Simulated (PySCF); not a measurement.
Spinor energies of At(4+) (astatine, charge +4)

Start: [Xe] 4f14 5d10 6s2 6p1; 6p3/2 filled at m_j = +3/2. Calculated with PySCF 2.14 in x2c-TZVPall-2c: generalised Hartree-Fock with the X2C-1e Hamiltonian and a Gaussian nucleus; one run each with spin-orbit coupling (SO) screened by Boettger's factors, then bare. This is a chosen level, not necessarily the ground level.

```csv
spinor shell,electrons,"ε, screened SO (eV)","ε, bare SO (eV)",weight of nominal j (bare SO),"rms radius, bare SO (bohr)"
1s1/2,2,-96284.1,-96281.2,1.000,0.0172
2s1/2,2,-17649.6,-17648.6,1.000,0.0694
2p1/2,2,-16949.2,-17007.0,1.000,0.0584
2p3/2,4,-14345.1,-14328.6,1.000,0.0673
3s1/2,2,-4414.1,-4413.8,1.000,0.177
3p1/2,2,-4098.0,-4110.8,1.000,0.169
3p3/2,4,-3503.3,-3499.5,1.000,0.186
3d3/2,4,-2994.6,-3005.0,1.000,0.162
3d5/2,6,-2869.9,-2863.4,1.000,0.168
4s1/2,2,-1113.4,-1113.4,1.000,0.386
4p1/2,2,-973.58,-976.87,1.000,0.387
4p3/2,4,-823.04,-822.06,1.000,0.423
4d3/2,4,-596.39,-598.79,1.000,0.428
4d5/2,6,-567.55,-566.04,1.000,0.440
4f5/2,6,-269.42,-271.22,1.000,0.451
4f7/2,8,-262.93,-261.53,1.000,0.455
5s1/2,2,-254.91,-254.91,1.000,0.842
5p1/2,2,-202.37,-203.06,1.000,0.896
5p3/2,4,-171.93,-171.74,1.000,0.978
5d3/2,4,-94.180,-94.554,0.999,1.15
5d5/2,6,-89.931,-89.715,0.999,1.20
6s1/2,2,-61.990,-61.994,1.000,1.95
6p3/2,1,-45.554,-45.529,1.000,2.38
```

```csv
quantity,screened SO,bare SO
E (hartree),-22894.41931,-22897.23062
M_J,3/2,3/2
⟨J²⟩,3.755,3.755
⟨L²⟩,2.223,2.240
⟨S²⟩,0.971,0.989
```

Each row is a mean over spinors that exchange with the open shell spreads, by up to 2.417 eV (6s1/2).

Breit and QED terms are absent; they matter most for the inner s and p1/2 levels.

Densities and radii are taken from the X2C orbitals without a picture-change correction, which distorts them close to the nucleus.
